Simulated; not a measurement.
Problem. The mean radii <r> (bohr) of the occupied orbitals of an atom or ion are listed with their occupations. All-electron calculation, Dirac Kohn-Sham, Wu-Cohen GGA, spin-unpolarised, spherical densities, point nucleus. Program: a radial shooting solver on a logarithmic mesh with Libxc functionals.

orbital      occ.      <r>
1s1/2           2  0.01008
2s1/2           2  0.04145
2p1/2           2  0.03247
2p3/2           4  0.04557
3s1/2           2   0.1098
3p1/2           2   0.1020
3p3/2           4   0.1253
3d3/2           4   0.1069
3d5/2           6   0.1133
4s1/2           2   0.2359
4p1/2           2   0.2322
4p3/2           4   0.2751
4d3/2           4   0.2667
4d5/2           6   0.2782
4f5/2           6   0.2577
4f7/2           8   0.2631
5s1/2           2   0.4689
5p1/2           2   0.4786
5p3/2           4   0.5641
5d3/2           4   0.5997
5d5/2           6   0.6259
6s1/2           2   0.9741
6p1/2           2    1.051
5f5/2           6   0.7453
5f7/2           8   0.7640
6p3/2           4    1.298
6d3/2         3.6    1.809
6d5/2         5.4    1.977
7p1/2    0.333333    3.383
7p3/2    0.666667    4.938

Name the element and its charge. Open shells, if any, are shared by 2j + 1.

Solution. Z = 110, darmstadtium, charge 0: Ds in [Rn] 5f14 6d9 7p1. The 1s radius gives Z: for a bare nucleus <r> = (2 gamma + 1)/(2Z) with gamma = sqrt(1 - (Z/c)^2), 0.009967 bohr for Z = 110, and screening makes it slightly larger (0.01008 here). The occupations add up to 110, and the charge is Z minus that.

Cost: the calculation behind this needed 0.33 s (wall time) on one thread (processor not recorded).
